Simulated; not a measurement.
All-electron atom: At II in [Hg] 6p4.

All-electron calculation, Dirac Kohn-Sham, PBE, spin-unpolarised, spherical densities, finite nucleus; open shells are shared between the two j in proportion to 2j + 1; Fermi nuclear charge, rms radius 5.5391 fm. Program: a radial shooting solver on a logarithmic mesh with Libxc functionals.

Energy parts (eV):
total: -623661.52
kinetic: 735257.91
electron-nucleus: -1585196.94
Hartree: 237578.44
exchange-correlation: -11300.93

Orbitals (lengths in bohr, moments of r in powers of bohr; r(90%) holds 90 % of the orbital's charge):
| orbital | occ. | eigenvalue (eV) | r(90%) | <1/r> | small-component weight |
|---|---|---|---|---|---|
| 1s1/2 | 2 | -95680.23 | 0.0281 | 107.1 | 1.06e-01 |
| 2s1/2 | 2 | -17338.08 | 0.100 | 26.67 | 2.46e-02 |
| 2p1/2 | 2 | -16682.76 | 0.0872 | 26.64 | 2.48e-02 |
| 2p3/2 | 4 | -14083.06 | 0.0995 | 20.80 | 2.15e-02 |
| 3s1/2 | 2 | -4236.402 | 0.244 | 9.767 | 8.34e-03 |
| 3p1/2 | 2 | -3937.494 | 0.235 | 9.680 | 8.30e-03 |
| 3p3/2 | 4 | -3351.459 | 0.259 | 8.149 | 7.36e-03 |
| 3d3/2 | 4 | -2861.563 | 0.233 | 8.051 | 7.25e-03 |
| 3d5/2 | 6 | -2738.314 | 0.239 | 7.719 | 7.00e-03 |
| 4s1/2 | 2 | -1004.406 | 0.521 | 4.162 | 2.92e-03 |
| 4p1/2 | 2 | -872.8513 | 0.527 | 4.054 | 2.82e-03 |
| 4p3/2 | 4 | -726.5077 | 0.576 | 3.526 | 2.46e-03 |
| 4d3/2 | 4 | -512.4761 | 0.595 | 3.334 | 2.26e-03 |
| 4d5/2 | 6 | -485.1816 | 0.610 | 3.218 | 2.17e-03 |
| 4f5/2 | 6 | -206.3070 | 0.653 | 2.906 | 1.81e-03 |
| 4f7/2 | 8 | -199.8129 | 0.662 | 2.861 | 1.78e-03 |
| 5s1/2 | 2 | -194.5670 | 1.12 | 1.769 | 8.35e-04 |
| 5p1/2 | 2 | -147.5242 | 1.20 | 1.651 | 7.46e-04 |
| 5p3/2 | 4 | -117.7255 | 1.32 | 1.458 | 6.29e-04 |
| 5d3/2 | 4 | -50.6978 | 1.63 | 1.198 | 4.42e-04 |
| 5d5/2 | 6 | -46.7759 | 1.69 | 1.154 | 4.16e-04 |
| 6s1/2 | 2 | -27.7016 | 2.78 | 0.6750 | 1.55e-04 |
| 6p1/2 | 1.33333 | -16.9206 | 3.33 | 0.5659 | 1.09e-04 |
| 6p3/2 | 2.66667 | -13.5630 | 3.77 | 0.4938 | 8.47e-05 |

The highest occupied level is 6p3/2 at -13.563 eV. Summed over all electrons, <r^2> = 63.99 bohr^2, which gives a Langevin (diamagnetic) susceptibility term of -50.7 x 10^-6 cm^3/mol. For comparison, the ionisation energy in NIST's Atomic Spectra Database is 17.88 eV (semi-empirical). In exact Kohn-Sham theory the highest level is minus the ionisation energy, but local and semilocal functionals leave it too shallow, through self-interaction and a potential that decays too fast; potentials with the right tail come closer. The electron density at the nucleus is 3.503e+06 e/bohr^3.

Beside tabulated values, note that spin-unpolarised runs miss the spin-polarisation part of the exchange energy of open shells.

Run time: the run behind this took 0.21 s of wall time on one thread (processor not recorded).
